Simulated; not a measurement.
All-electron atom: Mc12+ in [Xe] 4f14 5d10 5f14 6s1 6p6 6d4 (not the ground configuration).

Calculated with a radial shooting solver on a logarithmic mesh with Libxc functionals: scalar-relativistic Kohn-Sham, PBEsol, spin-polarised, spherical densities, finite nucleus; open shells are filled with parallel spins first (spin-orbit coupling, left out, can overturn this in heavy ions); Fermi nuclear charge, rms radius 6.1 fm (estimated from 0.836 A^(1/3) + 0.57 fm).

Energy parts (hartree):
| part | energy |
|---|---|
| total | -50370.6175 |
| kinetic | 68351.4484 |
| electron-nucleus | -135009.1110 |
| Hartree | 16987.2204 |
| exchange-correlation | -700.1754 |

Orbitals (lengths in bohr, moments of r in powers of bohr; <r^-3> diverges for s and p1/2):
orbital	occ.	eigenvalue (hartree)	<r^-3>
1s up	1	-7606.683	-
1s down	1	-7606.675	-
2s up	1	-1575.805	-
2s down	1	-1575.789	-
2p up	3	-1161.811	132400
2p down	3	-1161.796	132400
3s up	1	-430.5989	-
3s down	1	-430.5893	-
3p up	3	-320.5985	35260
3p down	3	-320.5890	35260
3d up	5	-257.5662	2964
3d down	5	-257.5535	2963
4s up	1	-129.9554	-
4s down	1	-129.9398	-
4p up	3	-94.40440	10360
4p down	3	-94.38918	10360
4d up	5	-70.45769	824.5
4d down	5	-70.44032	824.6
4f up	7	-48.73365	193.6
4f down	7	-48.71713	193.6
5s up	1	-40.00161	-
5s down	1	-39.97067	-
5p up	3	-28.04842	3039
5p down	3	-28.01777	3039
5d up	5	-19.20521	216.5
5d down	5	-19.16805	216.9
5f up	7	-11.15452	39.25
5f down	7	-11.09813	39.60
6s up	1	-13.40833	-
6s down	0	-13.29409	-
6p up	3	-9.86421	745.0
6p down	3	-9.70256	757.7
6d up	4	-7.09599	46.66
6d down	0	-6.91634	46.78

The highest occupied level is 6d up at -193.09 eV. The configuration is held as typed, so some empty levels lie below it. Summed over all electrons, <r^2> = 29.12 bohr^2, which gives a Langevin (diamagnetic) susceptibility term of -23.1 x 10^-6 cm^3/mol. The spin density at the nucleus is 22795 e/bohr^3 (1s 63, 2s -15, 3s 22, 4s 19, 5s 5, 6s 22701). Spin moment in Bohr magnetons: 5. The electron density at the nucleus is 5.373e+07 e/bohr^3 (large components only).

Cost: the calculation behind this needed 0.26 s on one thread (processor not recorded).
